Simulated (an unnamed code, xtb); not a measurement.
One start relaxed at several levels (xtb for GFN2-xTB, else the unnamed code in def2-TZVP; the unnamed code runs restricted): C2H8Si3, drawn as C[Si@@H]1C=[Si]1[SiH3].

```xyz
13

Si     0.1732     0.8343    -0.1477
C     -0.3316     0.8951     1.5819
Si     0.6196    -0.6307     1.0689
C     -0.4851    -2.1282     0.9121
Si     0.2383     1.7496    -2.1829
H     -0.8376     1.4358     2.3739
H      1.9742    -0.7236     1.6327
H     -0.0191    -2.8576     0.2184
H     -1.4775    -1.8264     0.5180
H     -0.6125    -2.5965     1.9095
H      0.9616     0.8536    -3.0974
H     -1.1335     1.9493    -2.6730
H      0.9300     3.0454    -2.1144
```
Charge 0, spin multiplicity 1.

Bonds are judged by distance (1.2 times the sum of covalent radii, 1.32 for bridging hydrogen, 1.5 where pieces are held stiffly; atoms across a flat four-ring of two O, N, S or halogen bridges, and doubly bridged s-block atoms, are not joined).

```tsv
level	first stationary point	lowering from it (kcal/mol)	final structure	point group	C–Si bonds (Å)	Si–Si bonds (Å)	C–H bonds (Å)	lowest mode (cm⁻¹)	rough cost (core-s, shared machine)
GFN2-xTB	minimum	0.0	lost Si–Si (bonds: 4 C–H, 3 C–Si, 4 H–Si, 1 Si–Si)	Cs	1.769 to 1.889	2.286	1.085 to 1.088	25	-
PBE	minimum	0.0	same bonds	C1	1.741 to 1.881	2.247 to 2.353	1.090 to 1.102	48	600
PBE0	minimum	0.0	same bonds	C1	1.726 to 1.869	2.225 to 2.343	1.083 to 1.095	47	1000
```

GFN2-xTB: Another start of this set ends 26.5 kcal/mol lower at this level (C1[Si][SiH2]C[SiH2]1; C1).
PBE: Another start of this set ends 23.5 kcal/mol lower at this level (C[Si]1=[SiH][SiH2]C1; C1).
PBE0: Another start of this set ends 25.2 kcal/mol lower at this level (C[Si]1=[SiH][SiH2]C1; Cs).
